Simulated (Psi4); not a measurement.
Input for Psi4:
```
memory 2 GB

molecule mol {
0 1
  F    -1.255211   -0.590163   -1.107334
  C    -0.817884    0.019610   -0.022939
  F    -1.315279   -0.587090    1.037016
  F    -1.240675    1.268630   -0.036572
  Br    1.120223   -0.026859    0.031418
}

set basis def2-sv(p)
set reference rks

energy('cam-b3lyp')
print_variables()
```

Task: What does this run give for the dipole moment, number of basis functions, nuclear repulsion energy, total energy?

Result: 
The dipole moment is 0.38 D. The number of basis functions comes out as 88 and the nuclear repulsion energy is 367.8863 Eh. The total energy is -2911.2556 Eh.
